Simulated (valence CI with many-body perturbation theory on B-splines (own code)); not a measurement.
# Md88+: magnetic and hyperfine properties of the levels

Computed by relativistic CI+MBPT: three valence electrons over a frozen Dirac-Fock core [Ne], a basis of 11 s, 11 p, 10 d, 8 f, 5 g, 2 h functions for each j, with the one-electron correlation potential Σ1, the two-electron term Σ2, the three-electron term Σ3, Breit, model QED; selected CI, second order for the rest, scaled by the run's own slope (own B-spline code, finite nucleus).

No measured spectrum was set against this ion. As an estimate, large intervals hold to a few tenths of a per cent, small ones and those within an open d or f shell to about a per cent.

A/g_I is the dipole constant over the nuclear g factor μ/I (μ in nuclear magnetons, uniformly magnetised nucleus), B/Q the quadrupole constant per barn. Both hold the static response of the core; the bare values leave it out. Large factors of s and p1/2 electrons are usually good to 5 to 10 %; those of open d and f shells near neutrality can be off by tens of per cent, and small factors of p3/2, d and f electrons come from cancelling terms and can be off by a factor of two or in sign, in half-filled shells by more. B is blank for J = 1/2, where it vanishes, and for nearly pure S terms. Energies count from the lowest level.

Levels are named by their leading jj configuration (3d3/2^4 stands for four electrons in 3d with j = 3/2), which in mixed levels can hold well under half, so a name can repeat and another be missing. Letters in brackets count levels of one name in rising energy.

| Level | E (eV) | g | A/g_I (MHz) | A/g_I bare | B/Q (MHz/b) | B/Q bare |
| --- | --- | --- | --- | --- | --- | --- |
| (3s^2 3p1/2) J=1/2 | 0.0 | 0.625 | 1.24e+07 | 1.22e+07 |  |  |
| (3s 3p1/2^2) J=1/2 | 285.9 | 2.002 | 3.25e+07 | 3.19e+07 |  |  |
| (3s^2 3p3/2) J=3/2 | 1711.1 | 1.306 | 672000 | 666000 | 1460000 | 1450000 |
| (3s 3p1/2 3p3/2) J=3/2 [a] | 1947.5 | 1.577 | 6000000 | 5900000 | 1200000 | 1190000 |
| (3s 3p1/2 3p3/2) J=5/2 | 1975.9 | 1.307 | 9350000 | 9200000 | 1340000 | 1330000 |
| (3s 3p1/2 3p3/2) J=3/2 [b] | 1997.5 | 0.960 | 1530000 | 1510000 | 485000 | 483000 |
| (3s 3p1/2 3p3/2) J=1/2 | 2021.2 | 1.295 | -1.39e+07 | -1.36e+07 |  |  |
| (3s^2 3d3/2) J=3/2 | 2070.1 | 0.843 | -43200 | -24800 | 436000 | 437000 |
| (3s 3p1/2 3d3/2) J=3/2 [a] | 2257.3 | 0.597 | -2260000 | -2200000 | 348000 | 351000 |
| (3s 3p1/2 3d3/2) J=5/2 | 2288.1 | 0.989 | 9180000 | 9040000 | 207000 | 213000 |
| (3p1/2^2 3p3/2) J=3/2 | 2289.7 | 1.154 | 2710000 | 2680000 | 967000 | 958000 |
| (3s 3p1/2 3d3/2) J=1/2 | 2331.8 | 0.413 | -1.44e+07 | -1.41e+07 |  |  |
| (3s 3p1/2 3d3/2) J=3/2 [b] | 2353.3 | 1.252 | 6630000 | 6530000 | 489000 | 486000 |
| (3s^2 3d5/2) J=5/2 | 2389.0 | 1.176 | 182000 | 189000 | 283000 | 285000 |
| (3p1/2^2 3d3/2) J=3/2 | 2601.0 | 0.769 | 367000 | 372000 | 265000 | 271000 |
| (3s 3p1/2 3d5/2) J=5/2 [a] | 2631.0 | 1.338 | 2880000 | 2840000 | 265000 | 267000 |
| (3s 3p1/2 3d5/2) J=7/2 | 2655.0 | 1.213 | 6510000 | 6420000 | 173000 | 176000 |
| (3s 3p1/2 3d5/2) J=5/2 [b] | 2670.4 | 1.021 | -50500 | -34000 | 248000 | 249000 |
| (3s 3p1/2 3d5/2) J=3/2 | 2674.4 | 1.113 | -8650000 | -8490000 | 150000 | 152000 |
| (3p1/2^2 3d5/2) J=5/2 | 2969.7 | 1.176 | 118000 | 134000 | 237000 | 240000 |
| (3s 3p3/2^2) J=5/2 | 3674.8 | 1.431 | 7050000 | 6940000 | 124000 | 123000 |
| (3s 3p3/2^2) J=1/2 | 3731.8 | 1.943 | 3.26e+07 | 3.20e+07 |  |  |
| (3s 3p3/2^2) J=3/2 | 3742.4 | 1.176 | -5720000 | -5610000 | -103000 | -102000 |
| (3s 3p3/2 3d3/2) J=5/2 [a] | 3969.0 | 1.191 | 5170000 | 5090000 | 101000 | 99900 |
| (3p1/2 3p3/2^2) J=3/2 | 3985.4 | 1.407 | 2140000 | 2120000 | -103000 | -104000 |
| (3s 3p3/2 3d3/2) J=1/2 [a] | 4000.7 | 2.105 | 2.07e+07 | 2.04e+07 |  |  |
| (3s 3p3/2 3d3/2) J=3/2 [a] | 4003.9 | 1.231 | -442000 | -421000 | 91100 | 87200 |
| (3s 3p3/2 3d3/2) J=7/2 | 4011.3 | 1.184 | 5070000 | 5000000 | 1700000 | 1690000 |
| (3p1/2 3p3/2^2) J=1/2 | 4013.8 | 0.645 | 4430000 | 4370000 |  |  |
| (3s 3p3/2 3d3/2) J=5/2 [b] | 4019.0 | 1.115 | 819000 | 820000 | 857000 | 849000 |
| (3s 3p3/2 3d3/2) J=3/2 [b] | 4059.4 | 1.009 | 1820000 | 1800000 | -700000 | -692000 |
| (3s 3p3/2 3d3/2) J=5/2 [c] | 4075.3 | 0.998 | -208000 | -190000 | 585000 | 586000 |
| (3s 3p3/2 3d3/2) J=1/2 [b] | 4088.8 | 0.614 | 9390000 | 9250000 |  |  |
| (3p1/2 3p3/2 3d3/2) J=5/2 [a] | 4266.8 | 0.943 | 3240000 | 3190000 | -97800 | -95000 |
| (3p1/2 3p3/2 3d3/2) J=3/2 [a] | 4281.2 | 0.861 | 1790000 | 1770000 | -801000 | -792000 |
| (3p1/2 3p3/2 3d3/2) J=1/2 [a] | 4286.5 | 0.165 | 6280000 | 6180000 |  |  |
| (3p1/2 3p3/2 3d3/2) J=7/2 | 4294.1 | 0.988 | 2180000 | 2160000 | 1680000 | 1670000 |
| (3s 3p3/2 3d5/2) J=9/2 | 4311.7 | 1.306 | 3910000 | 3860000 | 1750000 | 1740000 |
| (3s 3d3/2^2) J=3/2 | 4320.4 | 0.824 | -3610000 | -3540000 | 78000 | 75900 |
| (3p1/2 3p3/2 3d3/2) J=5/2 [b] | 4325.6 | 1.079 | 916000 | 913000 | 1040000 | 1040000 |

A run of the calculation behind this took 65 s (wall time) on one thread of Arm Neoverse V1. The host was shared, so the time is rough.
